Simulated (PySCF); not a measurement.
Intended: H3BN, doublet, geometry from GFN2-xTB, PySCF with HF/3-21G.

The PySCF input:
```python
from pyscf import gto, scf

mol = gto.Mole()
mol.atom = '''
B    -0.65587946    0.14196566    0.01662518
N     0.60502837   -0.19409535   -0.01952649
H    -1.52568697   -0.65179993   -0.02650347
H    -1.00555975    1.27397698    0.09559561
H     1.57544545    0.02666206
'''
mol.basis = '3-21g'
mol.spin = 1
mol.verbose = 4
mol.build()

mf = scf.UHF(mol)
mf.kernel()
mf.analyze()
```

It wrote (shortened):

```
Traceback (most recent call last):
  File "input.py", line 14, in <module>
  File "site-packages/pyscf/gto/mole.py", line 2558, in build
  File "site-packages/pyscf/gto/mole.py", line 394, in format_atom
  File "site-packages/pyscf/gto/mole.py", line 394, in <listcomp>
  File "site-packages/pyscf/gto/mole.py", line 372, in str2atm
ValueError: Coordinates error in H     1.57544545    0.02666206
```

### Question
What went wrong, and how is it mended?

### Answer
The z coordinate of atom 5 was lost. The program stops before any SCF cycle: `ValueError: Coordinates error in H     1.57544545    0.02666206`. Mend: give three coordinates.
```diff
-H     1.57544545    0.02666206
+    H     1.57544545    0.02666206   -0.01553258
 '''
```
The mended run converges to -80.38993 Eh.
